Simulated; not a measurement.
Results of a calculation; reference values are marked as such.
The terbium ion Tb4+, 61 electrons, occupied as [Kr] 4d10 4f9 5p6 (not the ground configuration).

Code: a radial shooting solver on a logarithmic mesh with Libxc functionals. Model: scalar-relativistic Kohn-Sham, MS2 meta-GGA, spin-unpolarised, spherical densities, finite nucleus; meta-GGA in the generalised Kohn-Sham scheme; Fermi nuclear charge, rms radius 5.06 fm.

Energy parts (eV):
| part | energy |
|---|---|
| total | -318411.14 |
| kinetic | 342670.97 |
| electron-nucleus | -775410.51 |
| Hartree | 121231.89 |
| exchange-correlation | -6903.49 |

Orbitals (lengths in bohr, moments of r in powers of bohr; r(max) is where P^2 peaks; r(90%) holds 90 % of the orbital's charge):
| orbital | occ. | eigenvalue (eV) | r(max) | r(90%) | <1/r> | <r^4> |
|---|---|---|---|---|---|---|
| 1s | 2 | -51942.45 | 0.01364 | 0.0389 | 73.11 | 1.062e-06 |
| 2s | 2 | -8656.627 | 0.07742 | 0.142 | 16.99 | 0.0001678 |
| 2p | 6 | -7691.658 | 0.06282 | 0.132 | 15.80 | 0.0001262 |
| 3s | 2 | -1960.210 | 0.2194 | 0.350 | 6.248 | 0.006423 |
| 3p | 6 | -1661.244 | 0.2156 | 0.356 | 5.858 | 0.006768 |
| 3d | 10 | -1273.372 | 0.1766 | 0.337 | 5.553 | 0.005397 |
| 4s | 2 | -426.6812 | 0.5051 | 0.777 | 2.620 | 0.1587 |
| 4p | 6 | -328.1925 | 0.5274 | 0.834 | 2.406 | 0.2091 |
| 4d | 10 | -193.1198 | 0.5474 | 0.937 | 2.120 | 0.3319 |
| 5s | 0 | -90.9785 | 1.169 | 1.84 | 1.023 | 5.009 |
| 5p | 6 | -66.7501 | 1.315 | 2.13 | 0.8814 | 8.800 |
| 4f | 9 | -47.4453 | 0.5553 | 1.42 | 1.560 | 1.948 |
| 5d | 0 | -36.8817 | 1.694 | 2.90 | 0.6482 | 29.65 |

The highest occupied level is 4f at -47.445 eV. The configuration is held as typed, so some empty levels lie below it. The density falls to 0.001 e/bohr^3 at r = 3.12 bohr. The electron density at the nucleus is 7.194e+05 e/bohr^3 (large components only). Summed over all electrons, <r^2> = 31.22 bohr^2, which gives a Langevin (diamagnetic) susceptibility term of -24.7 x 10^-6 cm^3/mol.

Run on one thread of a shared host, so times are rough (Arm Neoverse N1): 0.14 s of CPU time, 0.14 s wall, 11 iterations on 2189 mesh points.
